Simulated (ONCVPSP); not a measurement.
## Pseudopotential generation for Al (Z = 13): ONCV, LDA (Perdew-Wang 92), scalar-relativistic.

ONCVPSP 4.0.1 was run on this input:

```
# ATOM AND REFERENCE CONFIGURATION
# atsym  z   nc   nv     iexc    psfile
  Al 13.00    3    2  -001012      upf
#
#   n    l    f
    1    0    2.00
    2    0    2.00
    2    1    6.00
    3    0    2.00
    3    1    1.00
#
# PSEUDOPOTENTIAL AND OPTIMIZATION
# lmax
    1
#
#   l,   rc,      ep,       ncon, nbas, qcut
    0    1.60    0.00    4    8    3.50
    1    2.80    0.00    3    6    2.40
#
# LOCAL POTENTIAL
# lloc, lpopt,  rc(5),   dvloc0
    4    4    1.50    3.00
#
# VANDERBILT-KLEINMAN-BYLANDER PROJECTORs
# l, nproj, debl
    0    2    1.30
    1    1    0.70
#
# MODEL CORE CHARGE
# icmod, fcfact, rcfact
    0    0.00    0.00
#
# LOG DERIVATIVE ANALYSIS
# epsh1, epsh2, depsh
   -2.00    5.00    0.02
#
# OUTPUT GRID
# rlmax, drl
    6.00    0.01
#
# TEST CONFIGURATIONS
# ncnf
    4
# nvcnf
#   n    l    f
    2
    3    0    2.00
    3    1    0.00
#
    2
    3    0    1.00
    3    1    0.00
#
    2
    3    0    2.00
    3    1    0.50
#
    2
    3    0    1.00
    3    1    1.00
#
```

Command:

```bash
oncvpsp.x < Al.dat > Al.out
```

Output (shortened: citation, most of the input echo, consistency checks and plot data are left out):

```
ONCVPSP  (Optimized Norm-Conservinng Vanderbilt PSeudopotential)
scalar-relativistic version 4.0.1

#   n    l    f        energy (Ha)
    1    0    2.00    -5.5281940E+01
    2    0    2.00    -3.9508576E+00
    2    1    6.00    -2.5622893E+00
    3    0    2.00    -2.8775247E-01
    3    1    1.00    -1.0230788E-01

Reference configufation results
  iterations    24
  all-electron total energy (Ha)   -2.41766020D+02

Begin loop to  construct optimized pseudo wave functions
and semi-local pseudopoentials for all angular momenta

   Wellstate for l =  0  n =  4
     eigenvalue =   1.0122
     asymptotic potential =   1.5122
     half-point radius =  3.3598

Calculating optimized projector #   1

 for l=   0

    Fraction of norm inside rc  0.159669
    Optimizing pswf for qcut=   3.51 a_B^-1,  ecut=   6.15 Ha
    Residual kinetic energy error=  6.00D-04 Ha

    Energy error per electron        Cutoff
         Ha          eV             Ha
         0.01000     0.27211        3.41
         0.00100     0.02721        5.64
         0.00010     0.00272       32.40
         0.00001     0.00027       67.86

Calculating optimized projector #   2

 for l=   0

    Fraction of norm inside rc  0.169939
    Optimizing pswf for qcut=   3.51 a_B^-1,  ecut=   6.15 Ha
    Residual kinetic energy error=  1.43D-02 Ha

    Energy error per electron        Cutoff
         Ha          eV             Ha
         0.01000     0.27211       11.12
         0.00100     0.02721       76.42
         0.00010     0.00272       93.39
         0.00001     0.00027      120.75

Calculating optimized projector #   1

 for l=   1

    Fraction of norm inside rc  0.391361
    Optimizing pswf for qcut=   2.40 a_B^-1,  ecut=   2.88 Ha
    Residual kinetic energy error=  9.30D-05 Ha

    Energy error per electron        Cutoff
         Ha          eV             Ha
         0.01000     0.27211        1.29
         0.00100     0.02721        2.14
         0.00010     0.00272        2.85
         0.00001     0.00027        5.23

Construct Vanderbilt / Kleinmman-Bylander projectors

B matrix Hermiticity error, ll=   0
   1   2    4.6740E-05

  Orthonormal projector coefficients  4.2719E+01  1.0210E+00

Pseudoatom total energy   -1.945854

Diagnostic tests using Vanderbilt-Kleinman-Bylander pseudopotentials
  1 or more projectors used as specified by nproj input data

   l    rcore       rmatch      e in        delta e   norm test  slope test

   0   1.6004289   1.6490213  -0.2877525   0.0000003   1.0000184   1.0000134
   0   1.6004289   1.6490213   1.0122475   0.0000100   1.0001208   1.0001208

   1   2.8083198   2.8935865  -0.1023079   0.0000001   1.0000008   1.0000201

 Testing for bound ghosts
   n   l    E NL Schr. Eq   E Basis Diag.   E Cutoff

   1   0       -0.287752       -0.257640    101.32

   2   1       -0.102308       -0.098800     12.38

 Testing for highly-localized positive-energy ghosts
       l    <radius>/rc     E Basis Diag.   E Cutoff

       0        0.706400       18.167160    101.32  WARNING - GHOST(+)

       0        0.943533       36.599239    101.32  WARNING - GHOST(+)

       0        0.642598      107.592035    101.32  WARNING - GHOST(+)

Test configuration 0

   n   l     f        eae           eps        diff
   1   0  2.0000  -55.28193956
   2   0  2.0000   -3.95085762
   2   1  6.0000   -2.56228932
   3   0  2.0000   -0.28775247   -0.28775220    2.67D-07
   3   1  1.0000   -0.10230788   -0.10230778    1.06D-07

    Total energies and differences
      AE_ref= -2.41766020D+02  AE_tst= -2.41766020D+02  dif=  0.00D+00
      PS_ref= -1.94585384D+00  PS_tst= -1.94585384D+00  dif= -6.66D-16
      PSP excitation error=  6.66D-16

Test configuration 1

   n   l     f        eae           eps        diff
   1   0  2.0000  -55.59509056
   2   0  2.0000   -4.25826699
   2   1  6.0000   -2.87010140
   3   0  2.0000   -0.54817653   -0.54762922    5.47D-04

    Total energies and differences
      AE_ref= -2.41766020D+02  AE_tst= -2.41551372D+02  dif=  2.15D-01
      PS_ref= -1.94585384D+00  PS_tst= -1.73127461D+00  dif=  2.15D-01
      PSP excitation error=  6.87D-05

Test configuration 2

   n   l     f        eae           eps        diff
   1   0  2.0000  -56.06049498
   2   0  2.0000   -4.70961759
   2   1  6.0000   -3.32137754
   3   0  1.0000   -0.87938017   -0.87250535    6.87D-03

    Total energies and differences
      AE_ref= -2.41766020D+02  AE_tst= -2.40839522D+02  dif=  9.26D-01
      PS_ref= -1.94585384D+00  PS_tst= -1.02232464D+00  dif=  9.24D-01
      PSP excitation error=  2.97D-03

Test configuration 3

   n   l     f        eae           eps        diff
   1   0  2.0000  -55.42529014
   2   0  2.0000   -4.09222798
   2   1  6.0000   -2.70381688
   3   0  2.0000   -0.41075087   -0.41060824    1.43D-04
   3   1  0.5000   -0.21235058   -0.21229419    5.64D-05

    Total energies and differences
      AE_ref= -2.41766020D+02  AE_tst= -2.41688028D+02  dif=  7.80D-02
      PS_ref= -1.94585384D+00  PS_tst= -1.86786944D+00  dif=  7.80D-02
      PSP excitation error=  7.76D-06

Test configuration 4

   n   l     f        eae           eps        diff
   1   0  2.0000  -55.65859937
   2   0  2.0000   -4.32070844
   2   1  6.0000   -2.93188012
   3   0  1.0000   -0.57758396   -0.57545957    2.12D-03
   3   1  1.0000   -0.36170559   -0.36071071    9.95D-04

    Total energies and differences
      AE_ref= -2.41766020D+02  AE_tst= -2.41337530D+02  dif=  4.28D-01
      PS_ref= -1.94585384D+00  PS_tst= -1.51812886D+00  dif=  4.28D-01
      PSP excitation error=  7.66D-04
```

The run took about 3.8 s on one core of a shared server CPU.
